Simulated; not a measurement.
**One arrangement of a pair**

The pair of F⁻ (SMILES [F-], atom 1) and CH₂F₂ (SMILES FCF, atoms 2–6), both closed shells, in one local arrangement (a lower one may exist), relaxed at PBE0-D4/def2-TZVPD:

```xyz
6
angstrom
F -0.9066 1.1036 -1.8499
F -0.0351 -1.5305 0.3471
C 0.1198 -0.1592 0.3416
F 1.4621 0.0682 0.5672
H -0.2283 0.3006 -0.6309
H -0.4120 0.2172 1.2249
```

Program: an electronic-structure code. Basis: def2-TZVPPD, with def2-QZVPPD for the basis limit. Cores are frozen in the correlated methods. B3LYP uses VWN-RPA correlation. Extrapolation: Hartree–Fock as exp(−7.88 √X), correlation as X^−2.97. Interaction energies count from these two fragments, frozen as in the pair, with the counterpoise correction; negative means bound.

(1) What is the interaction energy by CCSD(T) at an estimated basis limit (MP2 extrapolated from triple and quadruple zeta, plus CCSD(T) − MP2 in triple zeta)? (An estimate is asked for; the value comes from the calculation.)

(2) Which atoms make the shortest contact between the fragments?

No T1 diagnostic of these runs exceeds 0.023.

## Answers

(1) The calculation gives: -21.84 kcal/mol. Hartree–Fock alone gives -20.40 kcal/mol at the basis limit. It counts from the two fragments frozen as in the pair.

The same quantity by other methods in triple zeta, and each one's difference from that estimate:
```json
{"method": "PBE-D4", "E_int (kcal/mol)": "-21.52", "difference": "0.31"}
{"method": "revPBE-D4", "E_int (kcal/mol)": "-19.89", "difference": "1.94"}
{"method": "BLYP-D4", "E_int (kcal/mol)": "-20.37", "difference": "1.46"}
{"method": "r2SCAN-D4", "E_int (kcal/mol)": "-22.11", "difference": "-0.27"}
{"method": "B97M-V", "E_int (kcal/mol)": "-21.20", "difference": "0.64"}
{"method": "PBE0-D4", "E_int (kcal/mol)": "-22.57", "difference": "-0.73"}
{"method": "B3LYP-D4", "E_int (kcal/mol)": "-21.82", "difference": "0.02"}
{"method": "HSE06-D4", "E_int (kcal/mol)": "-22.54", "difference": "-0.71"}
{"method": "wB97X-V", "E_int (kcal/mol)": "-21.56", "difference": "0.28"}
{"method": "wB97M-V", "E_int (kcal/mol)": "-21.74", "difference": "0.10"}
{"method": "B2PLYP", "E_int (kcal/mol)": "-20.92", "difference": "0.92"}
{"method": "HF", "E_int (kcal/mol)": "-20.34", "difference": "1.50"}
{"method": "MP2", "E_int (kcal/mol)": "-20.29", "difference": "1.55"}
{"method": "CCSD", "E_int (kcal/mol)": "-20.73", "difference": "1.11"}
{"method": "CCSD(T)", "E_int (kcal/mol)": "-20.75", "difference": "1.09"}
```
Differences are method less estimate.

(2) F1 and H5, 1.61 Å apart.

Energy to bend the free fragments (PBE0-D4 minima) into their shapes in the pair, CCSD(T)/def2-TZVPPD: CH₂F₂ 1.95 kcal/mol. This must be added to the interaction energy to get the binding energy from relaxed fragments.

Basis-set superposition shift (counterpoise-corrected less uncorrected): CCSD(T) 0.96; MP2 0.94; HF 0.06; PBE0-D4 0.07; wB97M-V 0.06 kcal/mol.

For scale, one of the runs: CCSD(T)/def2-TZVPPD, 191 basis functions, launched by `dft run in.yaml --threads 4 --pin off --events-out ev --progress --plain --max-ram 9574MiB`. The run took 46 s on 4 CPU threads of an Arm Neoverse V1 (shared host), with 2.4 GiB of host memory at its peak.
